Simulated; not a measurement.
Species: circumcoronene, charge 0, multiplicity 1, gas phase. Level: PBE-D3(BJ)/def2-SVP. The geometry has D6h symmetry (within 0.05 Å) and had no frequency check at the DFT level, so a distortion to lower symmetry isn't ruled out. 1 Ha = 27.2114 eV.

```json
[
 {"state (all at the geometry of the parent)": "parent, N electrons", "total energy (Ha)": "-2065.12827"},
 {"state (all at the geometry of the parent)": "N − 1 electrons", "total energy (Ha)": "-2064.90362"},
 {"state (all at the geometry of the parent)": "N + 1 electrons", "total energy (Ha)": "-2065.18676"}
]
```

The Kohn–Sham HOMO–LUMO gap of the parent is 1.89 eV, and the atom farthest from the centroid lies 7.2 Å from it.

Question: Work out the vertical ionisation energy, the vertical electron affinity and the fundamental gap. Read what the fundamental gap exceeds the Kohn–Sham gap by as a charging energy e²/C, and give C and the radius of a conducting sphere of that capacitance.

Answer: IE = E(N − 1) − E(N) = 0.22465 Ha = 6.11 eV. EA = E(N) − E(N + 1) = 0.05849 Ha = 1.59 eV. Both are measured against an electron at rest far away. Fundamental gap IE − EA = 4.52 eV. The basis has no diffuse functions, which puts the anion too high, so the affinity is too small and the gap too large. Charging energy U = 4.52 − 1.89 = 2.63 eV. C = e²/U = 0.1602 aF·eV / 2.63 eV = 0.061 aF. A sphere has C = 4πε₀R, so R = 14.40 eV·Å / U = 5.5 Å, against 7.2 Å to the farthest nucleus. The reading is a model: it holds as far as a semilocal functional adds the electron as a classical charge, and a dielectric around the species lowers U.
